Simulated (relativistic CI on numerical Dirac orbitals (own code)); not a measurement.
Computed by Dirac-Coulomb-Breit CI, KLI orbitals optimised for each configuration, model QED (radiative potential, 1s self-energy scaled to tabulated hydrogen-like ionisation energies up to Z = 110 and extrapolated), unscaled Slater integrals (own radial code, finite nucleus).

The strongest absorption lines from the ground level of an ion, among the configurations computed and to levels below about 315 eV (vacuum wavelength in Å, gf): 40.364 (1.6), 40.494 (23), 40.585 (1.9), 40.605 (27), 40.651 (12), 50.250 (2.9), 50.813 (2.1), 51.067 (1.7).

Q: Which ion is it?
A. Hs XXXV
B. Lv XLI
C. Lv XLIII
D. Cn XXXIX

A: C. Lv XLIII has 74 electrons and the ground level 5s²5p⁶5d⁶ ³F4; the strongest line goes to 5s²5p⁶5d⁵5f ³G°5. The pattern of lines fixes the number of electrons, and along that sequence the line energies rise steadily with the charge (about as its square where n changes within one kind of shell, about linearly where n is kept but much faster in heavy ions where fine structure, which grows about as Z⁴, sets the gap, and irregularly where shells cross), which fixes Z. Configurations outside the model, such as inner-shell arrays, can give stronger lines. At this charge energies of transitions that change n are usually good to better than 1 %, and those within a shell (Δn = 0) to a few per cent.

LS names give the leading component of a level, which can be under half, so a name can repeat, a term be missing and a line seem to break the LS rules.

The calculation behind this took 5.4 s on one thread (processor not recorded).
